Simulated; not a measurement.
Total energies of `[H]/C=C/c1ccc(/C=C/c2ccc(/C=C/c3ccc(/C=C/c4ccc(/C=C/c5ccc(/C=C/c6ccc(/C=C/c7ccccc7)cc6)cc5)cc4)cc3)cc2)cc1` from the program at PBE0-D4/def2-SVP, gas phase (1 Eh = 27.2114 eV = 2625.5 kJ/mol). The reference geometry is relaxed at r2SCAN-D4/def2-SVP.

| state | geometry | energy (Eh) |
| --- | --- | --- |
| charge 0 singlet | reference | -2156.43783 |
| charge 1 doublet | reference | -2156.21789 |
| charge -1 doublet | reference | -2156.50606 |
| free H atom (doublet) | – | -0.50029 |
| free C atom (triplet) | – | -37.76066 |

Single mean-field runs in def2-SVP are fitted with def2-universal-jkfit.

**Question.** Work out the vertical ionisation energy to the doublet.

**Answer.** E(charge 1 doublet) − E(charge 0 singlet) = -2156.21789 − (-2156.43783) = 0.21994 Eh = 5.98 eV. For comparison, −ε of the highest occupied level is 5.26 eV at this level, 0.72 eV less.

**Question.** Work out the vertical electron affinity, to the doublet.

**Answer.** E(charge 0 singlet) − E(charge -1 doublet) = -2156.43783 − (-2156.50606) = 0.06823 Eh = 1.86 eV. The basis lacks diffuse functions, which makes affinities too small.

**Question.** Give the fundamental gap IE − EA, the Mulliken electronegativity (IE + EA)/2 and the hardness (IE − EA)/2.

**Answer.** From the values in Eh: IE − EA = 0.21994 − 0.06823 = 0.15171 Eh = 4.13 eV; (IE + EA)/2 = 3.92 eV; (IE − EA)/2 = 2.06 eV. The HOMO–LUMO gap of the same run is 2.78 eV, 1.35 eV smaller than the fundamental gap.

**Question.** What is the binding energy per atom against free atoms?

**Answer.** Atoms: 44 × (-0.50029) + 56 × (-37.76066) = -2136.60972 Eh. Binding: -2136.60972 − (-2156.43783) = 19.82811 Eh = 539.55 eV, or 5.40 eV for each of 100 atoms (no zero-point energy, no counterpoise term).

Time and hardware: 3 timed runs behind this (PBE0-D4/def2-SVP single point; inputs of 100 atoms) needed 7 to 18 s of wall time each, on one NVIDIA H100 GPU, with 4 threads of AMD EPYC 7R13. Launch command: `dft run in.yaml --threads 4 --pin off --events-out ev --progress --plain --max-ram 46080MiB --backend cuda --devices 0, --max-vram 37GiB`. The hosts and some GPUs were shared with other jobs. The program was a development build.
